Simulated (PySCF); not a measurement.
Spin–spin coupling constants

Geometry (Å), atoms numbered from 1 in this order:
```xyz
14

F     1.825   -0.601   -1.239
C     1.669    0.408   -0.330
F     2.917    0.885   -0.096
C     1.072   -0.121    0.938
C    -0.225   -0.230    1.196
C    -1.364    0.154    0.334
C    -1.526   -0.376   -1.033
O    -1.168    0.951   -0.799
H     1.081    1.201   -0.812
H     1.803   -0.456    1.660
H    -0.532   -0.646    2.146
H    -2.276    0.376    0.883
H    -0.750   -1.008   -1.449
H    -2.525   -0.535   -1.421
```

Indirect spin–spin couplings were computed at B3LYP/pcJ-1 (spin–dipole term only in couplings to heteroatoms) (PySCF 2.14.0 with density-fitted response routines) on a GFN2-xTB structure, for the isolated molecule, without vibrational or relativistic corrections. Couplings are averaged over pairs made equivalent by symmetry, fast rotation or ring inversion, so a value needn't be that of the named pair in this geometry, while other rotamers aren't included; one pair stands for each set, and the list holds a selection of those of at least 1.5 Hz over up to four bonds, among pairs with at least one F or C or H atom (others weren't computed). One-bond C–F couplings come out tens of Hz too large with common functionals.

Isotopes: ¹³C, ¹⁹F, ¹H, ¹⁷O. Couplings to quadrupolar nuclei such as 17O and 33S are rarely resolved in practice.

| pair | bonds | J (Hz) |
| --- | --- | --- |
| F1, C2 | 1 | ? |
| C2, F3 | 1 | -289.2 |
| C2, C4 | 1 | 57.9 |
| C2, H9 | 1 | ? |
| C4, C5 | 1 | 79.5 |
| C4, H10 | 1 | 169.2 |
| C5, C6 | 1 | ? |
| C5, H11 | 1 | ? |
| C6, C7 | 1 | 26.5 |
| C6, O8 | 1 | 28.4 |
| C6, H12 | 1 | 182.2 |
| C7, O8 | 1 | ? |
| C7, H13 | 1 | 187.5 |
| C7, H14 | 1 | ? |
| F1, H9 | 2 | ? |
| C2, H10 | 2 | -2.3 |
| F3, H9 | 2 | 63.5 |
| C4, H9 | 2 | ? |
| C5, H12 | 2 | 6.0 |
| C6, H11 | 2 | 9.5 |
| C6, H13 | 2 | -2.1 |
| O8, H12 | 2 | -7.2 |
| C2, H11 | 3 | 13.6 |
| H9, H10 | 3 | 7.2 |
| H11, H12 | 3 | 4.4 |
| H12, H13 | 3 | 1.6 |

Problem. Estimate the withheld couplings, with signs.

Solution. 
- ¹J(F1,C2) = -287.5 Hz (bond length 1.367 Å)
- ¹J(C2,H9) = 197.0 Hz (bond length 1.099 Å, sp3 carbon)
- ¹J(C5,C6) = 58.3 Hz (bond length 1.479 Å)
- ¹J(C5,H11) = 162.3 Hz (bond length 1.081 Å, sp2 carbon)
- ¹J(C7,O8) = 27.9 Hz (bond length 1.394 Å)
- ¹J(C7,H14) = 179.9 Hz (bond length 1.084 Å, sp3 carbon)
- ²J(F1,H9) = 62.8 Hz (angle at C2 108°)
- ²J(C4,H9) = 6.9 Hz (angle at C2 114°)

The B3LYP/pcJ-1 indirect spin-spin coupling run behind this (14 atoms in its input) took 70 s on one thread (processor not recorded).
